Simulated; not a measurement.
Species: the actinium ion Ac4+. Configuration: [Hg] 6p4.75 7p0.25 (fractional occupations, a model configuration). Method: scalar-relativistic Kohn-Sham, exchange-only LDA, spin-unpolarised, spherical densities, point nucleus; computed with a radial shooting solver on a logarithmic mesh with Libxc functionals.

Radial electron density D(r) = 4 pi r^2 rho(r):

```
   r/bohr * D(r) (the largest magnitude, 171, reaches the edge; | marks zero)
 0.001701 |           *
 0.002343 |                *
 0.003201 |                       *
 0.004408 |                              *
 0.006022 |                                    *
 0.008293 |                                        *
  0.01133 |                                       *
   0.0156 |                                    *
  0.02149 |                                    *
  0.02935 |                                            *
  0.04042 |                                                      *
  0.05523 |                                                   *
  0.07605 |                                           *
   0.1039 |                                                 *
   0.1431 |                                                 *
   0.1955 |                                 *
   0.2692 |                                   *
   0.3678 |                                *
   0.5065 |               *
   0.6919 |          *
   0.9528 |      *
    1.302 |   *
    1.793 | *
    2.449 |*
    3.373 *
    4.607 *
    6.345 *
    8.668 *
```

D(r) has 4 maxima, at r = 0.00913, 0.0445, 0.124, 0.308 bohr, and minima at 0.0182, 0.0785, 0.220 bohr, inside which lie 1.85, 10.89, 30.13 electrons.

Cost: the calculation behind this took 0.23 s of wall time on one thread (processor not recorded).
